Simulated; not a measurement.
Kinetic energies: the exact non-interacting value of the Kohn-Sham orbitals and orbital-free approximations, in hartree. Species: Ca2+ [Ar]; Sm58+ [He] 2s2. Calculated with a radial shooting solver on a logarithmic mesh with Libxc functionals: non-relativistic Kohn-Sham, PBE, spin-polarised, spherical densities, point nucleus. Every spin shell is full or empty, so the densities are truly spherical. Functionals are evaluated on that one density, not self-consistently.

functional       Ca2+    Sm58+
exact         676.033  4707.96
Thomas-Fermi   629.16   4175.9
TF + vW        1012.7   8232.7
TF + vW/9      671.78   4626.6
TF + vW/5      705.88   4987.2
LC94           676.70   4629.7
APBEK          677.48   4631.4
revAPBEK       679.60   4665.9
Perdew 92      671.87   4627.5
Thakkar        674.73   4636.8
PG1            828.24   6618.0
Ernzerhof      675.42   4716.2

Run times: of two timed runs behind this, the shorter took 0.08 s of wall time and the longer 0.14 s, on one thread (processor not recorded).
